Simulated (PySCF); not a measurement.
AlClH₄O₃Si, SMILES [O]([SiH2]Cl)[Al]([OH])[OH]. Atoms are numbered in the order given.

```xyz
10

Si     1.6535     0.1932    -0.6486
Cl     1.9413    -0.0751     1.4035
O      0.0471     0.3489    -0.9200
Al    -1.5039    -0.0445    -0.3250
O     -1.8757    -1.6777    -0.0879
O     -2.6633     1.1544    -0.0272
H      2.2171    -0.9937    -1.3373
H      2.3655     1.4340    -1.0408
H     -2.7199    -1.9921     0.2475
H     -2.5280     2.0987    -0.1428
```

Coordinates come from a B3LYP-D3(BJ)/def2-SVP optimisation. The structure was generated by enumeration; whether it is a known compound was not checked. Other conformers were not sampled.

Calculation: PySCF with PBE/def2-TZVP.

ESP charges are fitted to the potential on shells at 1.4 to 2.0 van der Waals radii. Atomic charges (e):

```csv
atom,Löwdin,IAO,Mulliken,meta-Löwdin,ESP fit
Si1,-0.14,1.00,0.39,0.88,0.22
Cl2,0.20,-0.33,-0.25,-0.30,-0.15
O3,0.04,-0.88,-0.30,-0.82,-0.44
Al4,-0.19,…,0.57,1.25,1.11
O5,-0.09,…,-0.50,-0.75,-0.76
O6,-0.10,…,-0.50,-0.76,-0.80
H7,-0.04,-0.13,-0.02,-0.10,0.01
H8,-0.04,-0.13,-0.03,-0.10,-0.01
H9,0.19,…,0.31,0.35,0.41
H10,0.18,…,0.31,0.35,0.41
```

### Question
Some entries are withheld; supply them. (The exact figures need the calculation; the answer reports its results.)

### Answer

- Al4, IAO: 1.34
- O5, IAO: -0.81
- O6, IAO: -0.81
- H9, IAO: 0.37
- H10, IAO: 0.37
